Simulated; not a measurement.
Consider the redistribution: `O=C=[N][Hf]([F])([F])[F]` + `C#[C][Zr]([F])([F])[F]` → `C#[C][Hf]([F])([F])[F]` + `O=C=[N][Zr]([F])([F])[F]`.

Calculated with an electronic-structure code (gas phase, PBE0-D4/def2-TZVP geometries, no zero-point term in ΔE). CCSD(T)/CBS adds triple-zeta CCSD(T) − MP2 to the extrapolated MP2 energy (def2 sets, frozen cores). Functionals use def2-TZVPP. def2 core potentials past Kr. For Hf, Zr outer-core shells are correlated without core-valence functions, which leaves a few kJ/mol of doubt a bond. Each species was taken in one conformer, which may not be the lowest.

| level | ΔE (kJ/mol) | difference from CCSD(T)/CBS |
| --- | --- | --- |
| r2SCANh-D4 | -2.6 | 0.5 |
| PBE-QIDH | -2.7 | 0.4 |
| PBE | -3.2 | -0.1 |
| r2SCANh | -2.5 | 0.6 |
| BHLYP | -2.5 | 0.6 |
| RPA@PBE/def2-TZVPP | -2.3 | 0.8 |
| HF/def2-TZVPP | -2.0 | 1.1 |
| MP2/def2-TZVPP | -2.6 | 0.5 |
| CCSD/def2-TZVPP | -2.2 | 0.9 |
| SCS-MP2/def2-QZVPP | -2.7 | 0.4 |
| CCSD(T)/CBS | -3.1 | 0 |

Largest T1 diagnostic among the species: 0.018.

Leaving LDA and LC-ωPBE aside and taking each functional with its dispersion term where it has one, the values, not all of them listed here, spread over 0.8 kJ/mol, from revPBE-D4 to B97M-V.

CCSD(T)/CBS has its own doubt, a few kJ/mol and more with outer-core shells, so smaller differences from it don't rank the levels.

Wall-clock times of runs on species here (7 atoms): revPBE-D4/def2-TZVPP single point (4 runs), 1.6 to 4.6 s each; PBE0-D4/def2-TZVPP single point (4 runs), 2.2 to 7 s each; MP2/def2-QZVPP single point (4 runs), 10 to 37 s each; CCSD(T)/def2-TZVPP single point (4 runs), 3 to 12 min each. They ran on 4 threads of various AMD EPYC and Arm Neoverse processors. The hosts were shared with other jobs. The program was a development build.
